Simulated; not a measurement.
Values are calculated unless marked as measured or tabulated.
Ionisation ladder of polonium, from Po to Po21+. Each ion is in the ground configuration listed by NIST, and IE = E(next ion) - E(this ion). Code: a radial shooting solver on a logarithmic mesh with Libxc functionals. Model: scalar-relativistic Kohn-Sham, LDA (Slater exchange, VWN5 correlation), spin-polarised, spherical densities, finite nucleus; open shells are filled with parallel spins first (spin-orbit coupling, left out, can overturn this in heavy ions); Fermi nuclear charge, rms radius 5.5628 fm.

species           configuration  E (hartree)  IE, Delta-SCF (eV)  -e(HOMO) (eV)     HOMO  <r> HOMO (bohr)  IE, NIST (eV)       kind  error (eV)
Po                     [Hg] 6p4  -22173.8121               8.613          5.242  6p down             2.84          8.418       exp.      +0.195
Po+                    [Hg] 6p3  -22173.4956              17.902         13.877    6p up             2.60             19  semi-emp.      -1.398
Po2+                   [Hg] 6p2  -22172.8377              26.352         22.049    6p up             2.46             27  semi-emp.      -0.948
Po3+                   [Hg] 6p1  -22171.8693              35.223         30.752    6p up             2.35             36     theory      -0.777
Po4+                       [Hg]  -22170.5749              59.925         54.352       6s             1.88             57     theory      +2.925
Po5+         [Xe] 4f14 5d10 6s1  -22168.3727              72.373         66.609    6s up             1.83             69     theory      +3.273
Po6+             [Xe] 4f14 5d10  -22165.7130              110.51         101.47       5d             1.13            108     theory        +2.5
Po7+              [Xe] 4f14 5d9  -22161.6518              129.09         119.76  5d down             1.11            125     theory        +4.1
Po8+              [Xe] 4f14 5d8  -22156.9078              148.24         138.64  5d down             1.09            146     theory        +2.1
Po9+              [Xe] 4f14 5d7  -22151.4602              167.89         158.06  5d down             1.07            166     theory        +1.9
Po10+             [Xe] 4f14 5d6  -22145.2905              187.97         177.95  5d down             1.05            186     theory        +2.0
Po11+             [Xe] 4f14 5d5  -22138.3827              213.90         203.36    5d up             1.03            209     theory        +4.9
Po12+             [Xe] 4f14 5d4  -22130.5219              235.49         224.74    5d up             1.01            235     theory        +0.5
Po13+             [Xe] 4f14 5d3  -22121.8677              257.50         246.55    5d up            0.996            257     theory        +0.5
Po14+             [Xe] 4f14 5d2  -22112.4047              279.89         268.77    5d up            0.981            281     theory        -1.1
Po15+             [Xe] 4f14 5d1  -22102.1190              302.60         291.34    5d up            0.966            304     theory        -1.4
Po16+                 [Xe] 4f14  -22090.9988              413.88         401.20       5p            0.845            416     theory        -2.1
Po17+    [Kr] 4d10 4f14 5s2 5p5  -22075.7890              439.90         427.17  5p down            0.836            444     theory        -4.1
Po18+    [Kr] 4d10 4f14 5s2 5p4  -22059.6228              465.96         453.25  5p down            0.828            473     theory        -7.0
Po19+    [Kr] 4d10 4f14 5s2 5p3  -22042.4992              497.92         484.71    5p up            0.820            502     theory        -4.1
Po20+    [Kr] 4d10 4f14 5s2 5p2  -22024.2011              525.04         511.81    5p up            0.812            560     theory       -35.0
Po21+    [Kr] 4d10 4f14 5s2 5p1  -22004.9062              552.14         538.97    5p up            0.805            590     theory       -37.9

Reference values: NIST Atomic Spectra Database (exp. = measured, semi-emp. = semi-empirical, theory = theoretical value adopted there). Errors are taken from the NIST values before rounding. The ionisation energy per charge of the ion left behind rises most, in proportion, at Po4+ ([Hg]), from 8.806 to 11.985 eV. Against the entries that are not theoretical the mean signed error is -2.8 % and the largest -7.2 %. Open shells are spherical and high-spin; term and fine-structure splittings are not resolved. Spin-orbit splitting is averaged out at the scalar-relativistic level.

Time and hardware: 23 timed runs behind this needed 0.21 to 3 s of wall time each (median 0.25 s), on one thread (processor not recorded).
